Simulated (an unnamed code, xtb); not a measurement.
## C4H4O2Ti: which of two structures lies lower

We compare X, a singlet given by its coordinates, with Y, a singlet given by its coordinates. Both are isolated molecules in the gas phase, relaxed with PBE0-D4/def2-SVP.

X (Å):

```yaml
atoms:
  - { symbol: C, position_ang: [1.0903, -2.6719, 0.8121] }
  - { symbol: C, position_ang: [0.7220, -1.5071, 0.7088] }
  - { symbol: C, position_ang: [-0.8899, 0.5547, -1.2760] }
  - { symbol: C, position_ang: [-1.4780, 0.6129, -2.3502] }
  - { symbol: O, position_ang: [-0.9780, 0.8487, 1.8187] }
  - { symbol: O, position_ang: [1.4997, 1.4418, 0.4225] }
  - { symbol: Ti, position_ang: [0.0918, 0.4118, 0.4961] }
  - { symbol: H, position_ang: [1.4079, -3.6970, 0.8995] }
  - { symbol: H, position_ang: [-0.9866, 1.5122, 2.5156] }
  - { symbol: H, position_ang: [2.3145, 1.6179, -0.0561] }
  - { symbol: H, position_ang: [-1.9969, 0.6573, -3.2927] }
```

Close contacts (Å): C1–C2 1.23, C2–Ti7 2.03, C3–C4 1.23, C3–Ti7 2.03, O5–Ti7 1.76, O6–Ti7 1.75, C1–H8 1.08, C4–H11 1.08, O5–H9 0.96, O6–H10 0.96, Ti7–H9 2.54, Ti7–H10 2.59.

Y (Å):

```xyz
11

C     1.1576   -2.4741    0.9008
C     0.7874   -1.3170    0.7332
C    -0.9676    0.5298   -1.2757
C    -1.6390    0.4688   -2.3002
O    -0.8261    1.1318    1.7740
O     1.5301    1.6571    0.1985
Ti    0.1525    0.5875    0.4188
H     1.4811   -3.4911    1.0453
H    -1.6363    0.7857    2.1637
H     2.2535    1.6527   -0.4378
H    -2.2280    0.4120   -3.2000
```

Close contacts (Å): C1–C2 1.23, C2–Ti7 2.03, C3–C4 1.23, C3–Ti7 2.03, O5–Ti7 1.76, O6–Ti7 1.76, C1–H8 1.08, C4–H11 1.08, O5–H9 0.96, O6–H10 0.96, Ti7–H9 2.51, Ti7–H10 2.51.

Energies in hartree; the thermal terms are from GFN2-xTB frequencies at re-optimised GFN2-xTB minima (ideal gas, soft modes damped towards free rotors, one conformer each, 298.15 K, 1 atm) and include the zero-point energy:

```
                               X            Y
E, CCSD(T)/def2-SVP  −1152.814896  −1152.812241
    E, MP2/def2-SVP  −1152.737295  −1152.734931
  E, MP2/def2-TZVPP  −1153.551736  −1153.550694
  zero-point energy      0.058715      0.058719
       H(298 K) − E      0.071057      0.071056
       G(298 K) − E      0.022878      0.022889
```

Q: Correct the CCSD(T) difference for the basis set by the MP2 change, then work out ΔE, ΔE₀, ΔH and ΔG for X → Y in kcal/mol (1 Eh = 627.51 kcal/mol) and the equilibrium ratio [Y]/[X].

A: 1. Differences Y − X: CCSD(T) +0.002655, MP2 in the small set +0.002364, MP2 in the large set +0.001042 Eh.
2. ΔE = +0.002655 + (+0.001042 − (+0.002364)) = +0.001333 Eh = +0.84 kcal/mol.
3. ΔE₀ = ΔE + ΔZPE = +0.001333 + (+0.000004) Eh = +0.84 kcal/mol.
4. ΔH = ΔE + (−0.000001) Eh = +0.84 kcal/mol.
5. ΔG = ΔE + (+0.000011) Eh = +0.84 kcal/mol, so ΔS = (ΔH − ΔG)/T = −0.1 J/(mol K).
6. kT = 0.9442 mEh, so K = [Y]/[X] = exp(−ΔG/kT) = exp(−1.42) ≈ 0.24.

The two are too close for this level to say which is favoured. An error of 1 kcal/mol in ΔG would change K by a factor of 5.4. Large T1 diagnostics make the coupled-cluster value less sure. Mirror images and further conformers aren't counted.

Other levels gave ΔE = +1.0 (PBE0-D4/def2-SVP); +1.4 (HF/def2-SVP); +1.5 (MP2/def2-SVP); +1.7 (CCSD(T)/def2-SVP) kcal/mol. The correlated steps freeze 11 core orbitals. Programs: unnamed code, xtb 6.7.1.

Wall time of the runs with 11 atoms in the input: unnamed code (9 runs), 0.34 s to 2.1 min each. They ran on 2 threads of Arm Neoverse V2. Each time covers all that its run computed. The hosts were shared with other jobs. The unnamed code was a development build.
